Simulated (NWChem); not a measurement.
System: C$_{2}$H$_{5}$NOSi; SMILES C1(C)=N[SiH2]O1

The following NWChem deck was run.

```
start job
memory heap 200 mb stack 900 mb global 1100 mb
geometry units angstroms noautosym nocenter noautoz
  C      0.006008     2.191503    -0.000112
  C      0.097640     0.703033     0.001387
  N      1.166701    -0.046205     0.008330
  Si    -0.010590    -1.386524    -0.000490
  O     -1.108276    -0.001410    -0.006759
  H     -0.575153     2.532150     0.880425
  H      1.017309     2.632958     0.016611
  H     -0.544191     2.531689    -0.900617
  H     -0.125763    -2.223435    -1.237870
  H     -0.144690    -2.225870     1.233335
end
basis spherical
  C library def2-svp
  N library def2-svp
  Si library def2-svp
  O library def2-svp
  H library def2-svp
end
dft
  xc m05-2x
  iterations 150
end
cosmo
  do_cosmo_smd true
  solvent propnol2
end
task dft energy
```

Parts of the log:

```
             Northwest Computational Chemistry Package (NWChem) 7.3.0
             --------------------------------------------------------

                             Geometry "geometry" -> ""
                             -------------------------

 Output coordinates in angstroms (scale by  1.889725989 to convert to a.u.)

  No.       Tag          Charge          X              Y              Z
 ---- ---------------- ---------- -------------- -------------- --------------
    1 C                    6.0000     0.00600800     2.19150300    -0.00011200
    2 C                    6.0000     0.09764000     0.70303300     0.00138700
    3 N                    7.0000     1.16670100    -0.04620500     0.00833000
    4 Si                  14.0000    -0.01059000    -1.38652400    -0.00049000
    5 O                    8.0000    -1.10827600    -0.00141000    -0.00675900
    6 H                    1.0000    -0.57515300     2.53215000     0.88042500
    7 H                    1.0000     1.01730900     2.63295800     0.01661100
    8 H                    1.0000    -0.54419100     2.53168900    -0.90061700
    9 H                    1.0000    -0.12576300    -2.22343500    -1.23787000
   10 H                    1.0000    -0.14469000    -2.22587000     1.23333500

 Effective nuclear repulsion energy (a.u.)     223.6629844614

                                 NWChem DFT Module
                                 -----------------

 Summary of "ao basis" -> "ao basis" (spherical)
 ------------------------------------------------------------------------------
       Tag                 Description            Shells   Functions and Types
 ---------------- ------------------------------  ------  ---------------------
 C                          def2-svp                 6       14   3s2p1d
 N                          def2-svp                 6       14   3s2p1d
 Si                         def2-svp                 8       18   4s3p1d
 O                          def2-svp                 6       14   3s2p1d
 H                          def2-svp                 3        5   2s1p

 in cosmo_initialize ...
 calling solv_data for solv:propnol2

 solvent parameters
 solvname_short: propnol2
 solvname_long:  2-propanol
 dielec:       19.2640
 dielecinf:     1.8978
 nonaqueous SMD model solvent descriptors
 dielec:       19.2640
 sola:          0.3300
 solb:          0.5600
 solc:          0.0000
 solg:         30.1300
 solh:          0.0000
 soln:          1.3776

          ---------------
          -cosmo- solvent
          ---------------
 Cosmo: York-Karplus, doi: 10.1021/jp992097l
 dielectric constant -eps-     =  19.26
 screen = (eps-1)/(eps    )    =   0.94809
 surface charge correction     = lagrangian

   van der Waals surface
 --------------------------

[...]

                                COSMO-SMD solvation results
                                ---------------------------

             internal energy in gas <Psi(g)|H|Psi(g)> =      -498.406070735003
         internal energy in solvent <Psi(s)|H|Psi(s)> =      -498.404819356826
                               delta internal energy  =         0.001251378177 (    0.79 kcal/mol)
   total free energy in solvent <Psi(s)|H+V/2|Psi(s)> =      -498.416681313920
 polarization energy contribution <Psi(s)|V/2|Psi(s)> =        -0.011861957095 (   -7.44 kcal/mol)
    total free energy in solvent including G(SMD-CDS) =      -498.415433370627
                       G(SMD-CDS) energy contribution =         0.001247943293 (    0.78 kcal/mol)
     1 M fixed-concentration free energy of solvation =        -0.009362635624 (   -5.88 kcal/mol)

                       DFT Final Molecular Orbital Analysis
                       ------------------------------------

 Vector   21  Occ=2.000000D+00  E=-4.046189D-01
              MO Center= -2.7D-01, -1.3D+00, -2.5D-03, r^2= 3.5D+00
   Bfn.  Coefficient  Atom+Function         Bfn.  Coefficient  Atom+Function
  ----- ------------  ---------------      ----- ------------  ---------------
    90      0.289046   9 H  s                95     -0.289259  10 H  s
    66      0.282820   5 O  pz               52     -0.252476   4 Si pz
    69      0.213546   5 O  pz               91      0.186195   9 H  s
    96     -0.186280  10 H  s                49      0.133637   4 Si pz
    55     -0.125657   4 Si pz               20      0.116209   2 C  pz

 Vector   22  Occ=2.000000D+00  E=-3.495638D-01
              MO Center=  2.7D-01,  7.5D-02,  2.4D-03, r^2= 2.2D+00
   Bfn.  Coefficient  Atom+Function         Bfn.  Coefficient  Atom+Function
  ----- ------------  ---------------      ----- ------------  ---------------
    34      0.425484   3 N  pz               66      0.361421   5 O  pz
    37     -0.347393   3 N  pz               69      0.311494   5 O  pz
    20     -0.219135   2 C  pz               23     -0.134888   2 C  pz
    85     -0.073890   8 H  s                 6      0.073484   1 C  pz
    75      0.072661   6 H  s                76      0.066050   6 H  s

 Vector   23  Occ=2.000000D+00  E=-3.472717D-01
              MO Center=  7.4D-01,  2.9D-02,  5.1D-03, r^2= 2.2D+00
   Bfn.  Coefficient  Atom+Function         Bfn.  Coefficient  Atom+Function
  ----- ------------  ---------------      ----- ------------  ---------------
    32      0.404005   3 N  px               35     -0.314255   3 N  px
    64     -0.287226   5 O  px               33      0.266641   3 N  py
    67     -0.234787   5 O  px               31     -0.156583   3 N  s
    50      0.154119   4 Si px               30     -0.151533   3 N  s
    36     -0.151108   3 N  py               51      0.127107   4 Si py

 Vector   24  Occ=0.000000D+00  E= 3.462686D-02
              MO Center=  4.4D-02, -1.6D+00,  7.9D-04, r^2= 3.2D+00
   Bfn.  Coefficient  Atom+Function         Bfn.  Coefficient  Atom+Function
  ----- ------------  ---------------      ----- ------------  ---------------
    53      0.967818   4 Si px               31     -0.515420   3 N  s
    63      0.417170   5 O  s                50      0.273708   4 Si px
    54     -0.259639   4 Si py               36      0.173711   3 N  py
    68     -0.167679   5 O  py               47     -0.153154   4 Si px
    18      0.132579   2 C  px               33     -0.129110   3 N  py

 Vector   25  Occ=0.000000D+00  E= 3.769055D-02
              MO Center=  2.3D-01,  4.1D-01,  8.8D-05, r^2= 2.9D+00
   Bfn.  Coefficient  Atom+Function         Bfn.  Coefficient  Atom+Function
  ----- ------------  ---------------      ----- ------------  ---------------
    23      0.615226   2 C  pz               55     -0.557406   4 Si pz
    20      0.525615   2 C  pz               91     -0.397170   9 H  s
    96      0.394908  10 H  s                37     -0.374211   3 N  pz
    34      0.302910   3 N  pz               86      0.295905   8 H  s
    76     -0.290857   6 H  s                69     -0.161061   5 O  pz

 Vector   26  Occ=0.000000D+00  E= 9.342515D-02
              MO Center= -9.2D-02, -1.2D+00, -2.0D-03, r^2= 5.1D+00
   Bfn.  Coefficient  Atom+Function         Bfn.  Coefficient  Atom+Function
  ----- ------------  ---------------      ----- ------------  ---------------
    54      1.700944   4 Si py                3     -0.990110   1 C  s
    91      0.705858   9 H  s                96      0.705395  10 H  s
    31     -0.680667   3 N  s                86      0.383341   8 H  s
    76      0.381099   6 H  s                22      0.365260   2 C  py
    45     -0.363140   4 Si s                53      0.346803   4 Si px

     Multipole analysis of the density
     ---------------------------------

     L   x y z        total         alpha         beta         nuclear
     -   - - -        -----         -----         ----         -------
     0   0 0 0      0.000000    -23.000000    -23.000000     46.000000

     1   1 0 0     -0.429158      0.350601      0.350601     -1.130360
     1   0 1 0     -0.113632     -0.877578     -0.877578      1.641524
     1   0 0 1     -0.005214      0.000311      0.000311     -0.005835

     2   2 0 0    -32.415837    -53.904334    -53.904334     75.392832
     2   1 1 0     -0.272538     -1.524881     -1.524881      2.777225
     2   1 0 1     -0.034903     -0.207954     -0.207954      0.381005
     2   0 2 0    -20.198461   -167.873761   -167.873761    315.549061
     2   0 1 1     -0.007618     -0.024117     -0.024117      0.040616
     2   0 0 2    -27.019792    -21.796262    -21.796262     16.572733
```

Level: M05-2X/def2-SVP, SMD on the gas-phase geometry. Structure relaxed at the PBE-D3(BJ)/def2-SVP level. Solvent: 2-propanol.
